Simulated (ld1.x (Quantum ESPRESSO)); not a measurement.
Scattering properties, TM potential for Pd

Pd, norm-conserving Troullier–Martins (Kleinman–Bylander form), made with ld1.x (Quantum ESPRESSO) 7.5 (PBE, scalar-relativistic). Core [Kr], reference 4d8 5s0 5p0 (charge +2). Waves: 5s (bound, empty): rc 1.00 bohr; 5p (bound, empty): rc 2.50 bohr; 4d (bound): rc 1.35 bohr. Local part: the d channel. Core correction: none.

The phase is arctan(r·u′/u) with u = r·R(r), unwrapped; energies in Ry, scanned from -4 to 5 Ry. A pole is an energy at which the radial function vanishes at the test radius. The pseudo phase is shifted by a multiple of π to meet the all-electron one at the reference energy, and phase errors are pseudo minus all-electron; the curves can meet again beyond the range given. Levels narrower than the energy grid can be missing from the lists of poles.

Q: For each channel, where are the poles, and over which energies does the pseudopotential scatter like the atom?

A:

```tsv
channel	radius (bohr)	reference energy (Ry)	poles, all-electron	poles, pseudo	unbroken range about the reference energy with phases within 0.05 rad	phase error 1 Ry above the reference energy (rad)
s	2.69	-1.49	0.23	0.22	below 3.2	-0.000
p	2.69	-1.03	1.42	1.26	-3.9 to 2.5	-0.007
d	2.69	-2.01	-1.83, 3.63	-1.83, 3.62	the whole range	-0.000
```

Note: ghost states, extra bound levels that the all-electron valence spectrum of the same l lacks: s at -112.0 eV, p at -54.6 eV. A true bound ghost makes a file unfit for plane-wave use. The 5s radius (1.00 bohr) lies inside the outermost node of the all-electron wave (1.13 bohr), which a nodeless pseudo-wave cannot match soundly.

Phases in the d channel:

```
E (Ry)  all-electron  pseudo
 -4.00         1.346   1.346
 -3.52         1.319   1.319
 -3.04         1.275   1.275
 -2.56         1.162   1.162
 -2.08        -0.740  -0.740
 -1.60        -1.707  -1.707
 -1.12        -1.829  -1.829
 -0.64        -1.936  -1.936
 -0.16        -2.105  -2.105
  0.32        -2.494  -2.496
  0.80        -3.442  -3.447
  1.28        -4.163  -4.166
  1.76        -4.429  -4.431
  2.24        -4.553  -4.554
  2.72        -4.626  -4.627
  3.20        -4.677  -4.678
  3.68        -4.716  -4.717
  4.16        -4.751  -4.752
  4.64        -4.785  -4.786
```

Cost: the calculation behind this took 1.9 s (wall time) on one thread (processor not recorded).
